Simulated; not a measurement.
Two isomers of CH8AlNOSi: A = `[NH2][Al]([OH])[CH2][SiH3]`, B = `[OH][AlH][CH2]N[SiH3]`.

Isolated molecules relaxed with PBE0-D4/def2-TZVP; ΔE leaves out vibrations. CBS: MP2 limit from def2 TZ/QZ plus the TZ coupled-cluster correction, frozen cores. DFT in def2-TZVPP. B3LYP here is the variant with VWN-RPA as its local correlation; programs differ in this. Each species was taken in one conformer, which may not be the lowest.

Task: Which isomer does CCSD(T)/CBS put lower? Give the gap. (An estimate is asked.)

Result: Computed: A, by 158.6 kJ/mol.

Task: Give E(B) − E(A) in kJ/mol with B2PLYP, CCSD/def2-TZVPP, MP2/def2-TZVPP, HF/def2-TZVPP, B3LYP-D4, r2SCAN-D4, ωB97M-V. (An estimate is asked.)

Result: The calculation gave: B2PLYP 158.6, CCSD/def2-TZVPP 158.2, MP2/def2-TZVPP 162.5, HF/def2-TZVPP 157.7, B3LYP-D4 152.5, r2SCAN-D4 159.0, ωB97M-V 153.2. None reverses the order clearly.

Largest T1 diagnostic: 0.012.

The D4 term adds −3.8 kJ/mol with B3LYP and −1.8 kJ/mol with PBE0; it sums over pairs of atoms, weighted by their polarisabilities, and B3LYP, whose exchange is more repulsive, gets the larger term.

Wall times of runs on species here (13 atoms): PBE0-D4/def2-TZVPP single point (2 runs), 4 to 4.6 s each; CCSD(T)/def2-TZVPP single point (2 runs), 4.3 to 4.9 min each. They ran on 4 threads of Arm Neoverse V1. The hosts were shared with other jobs. The program was a development build.
